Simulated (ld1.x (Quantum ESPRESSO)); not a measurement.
**Pseudopotential generation for Dy (Z = 66): TM, PBE, fully relativistic.**

Dy, norm-conserving Troullier–Martins (Kleinman–Bylander form), made with ld1.x (Quantum ESPRESSO) 7.5 (PBE, fully relativistic). Core [Kr] 4d10, reference 4f10 5s2 5p6 5d0 6s0 6p0 (charge +2). Waves: 5p (bound): rc 1.40 bohr; 5d (bound, empty): rc 2.50 bohr; 4f (bound): rc 1.30 bohr; 5s (bound): rc 1.65 bohr. Local part: the s channel. Core correction: none.

Open shells are filled in proportion to 2j + 1 (rel_dist='average').

Calculated quality:

* Configuration tests: 1 of 7 tests not solved or not reliable; not counted: 4f10 5s2 5p6 5d0 6s0 6p2 (pseudo-atom not self-consistent, printed error -3811 eV)

A Bessel basis up to 400 Ry misses an occupied level by 0.80 Ry, so cutoffs and ghosts were not judged.

Generation and tests took about 10 s on one core of a shared server CPU.
